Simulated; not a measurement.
Results at the PBE0-D4/def2-TZVP geometry: HOMO energy (B3LYP/def2-TZVPP) -7.06 eV; ideal-gas entropy at 298 K and 1 bar (rigid rotor, harmonic PBE0-D4/def2-TZVP) 331 J/(mol·K); LUMO energy (ωB97M-V/def2-TZVPP) 2.16 eV.

Each molecule was computed in one conformer, which needn't be the lowest.

(1) Which molecule gave them?
A. `BC(C)F`
B. `FC1(S)CCO1`
C. `B[SiH2][SiH](C)F`
D. `OC1(S)NB1F`

Answers

(1) B. The others give `OC1(S)NB1F`: -6.68, 343, 1.54; `B[SiH2][SiH](C)F`: -7.56, 393, -0.53; `BC(C)F`: -8.46, 300, 0.20.

B3LYP here is the variant with VWN-RPA as its local correlation; programs differ in this.

Wall-clock times of runs on species here: PBE0-D4/def2-TZVP vibrational analysis (4 runs), 99 s to 3 min each. They ran on 2 to 4 threads of various AMD EPYC and Arm Neoverse processors. Shared hosts; development build.
